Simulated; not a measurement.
PBE against PBE0 for SnI2. Each level is taken at its own relaxed geometries (where no basis is named, def2-TZVP with def2 ECPs; DFT functionals carry a dispersion term only where D3 is named).

The structure compared is the lowest at PBE0 among those that both levels reach and that pass the checks made (modes over 15 cm⁻¹, clear bonding, no singlet with degenerate open orbitals and, where defined, T1 under 0.022 for singlets or 0.03 for open shells and <S²> within 0.1 of the pure value). Its geometry at PBE:

```xyz
3

Sn     0.0087     0.0095     1.1617
I      1.0838    -1.8438    -0.5741
I     -1.0924     1.8343    -0.5877
```
Charge 0, spin multiplicity 1.

```tsv
quantity	PBE	r2SCAN	B3LYP (VWN5)	PBE0
triplet above singlet (kcal/mol)	49.4	47.0	-	___
mean I–Sn bond of the singlet (Å)	2.757	2.735	2.764	___
highest mode of the singlet (cm⁻¹)	184	192	184	___
harmonic zero-point energy of the singlet (kcal/mol)	0.60	0.63	0.60	___
```

**Question.** Estimate the withheld PBE0 values from the levels shown.

**Answer.** 
- triplet above singlet (kcal/mol), PBE0: 48.1
- mean I–Sn bond of the singlet (Å), PBE0: 2.729
- highest mode of the singlet (cm⁻¹), PBE0: 194
- harmonic zero-point energy of the singlet (kcal/mol), PBE0: 0.63

PBE − PBE0: triplet above singlet (kcal/mol) +1.3; mean I–Sn bond of the singlet (Å) +0.028; highest mode of the singlet (cm⁻¹) -10; harmonic zero-point energy of the singlet (kcal/mol) -0.03.

A dash: that level gave no like point that passes the checks.

Energy differences are electronic, without zero-point terms. Open shells are unrestricted. Singlets are unrestricted at PBE, r2SCAN, PBE0, B3LYP (VWN5). Only some starts were tried; other isomers or loose complexes may lie lower. Multiplicity 5 is left out (unconverged or unlike at the two levels, or too high above the lowest end found). Modes are matched by rank, not by symmetry. The multiplicity alone is fixed; the levels may sit in different spatial states. 

PBE0 is itself an approximate functional, so these are differences between two approximations. Differences are taken before rounding.
Like structures have the same bonds, angles within 12° and torsions within 30°; open shells and d-metal species must also agree within 0.045 Å and 12 % in the top mode, and such a diatomic may not be both longer by over 0.015 Å and stiffer by over 3 % at one level, to screen out the grossest mismatches of electronic state.
Spin–orbit coupling is left out, which matters for heavy atoms.
Bonds are judged by distance (1.2 times the sum of covalent radii, 1.32 for bridging hydrogen, 1.5 where pieces are held stiffly; atoms across a flat four-ring of two O, N, S or halogen bridges, and doubly bridged s-block atoms, are not joined).
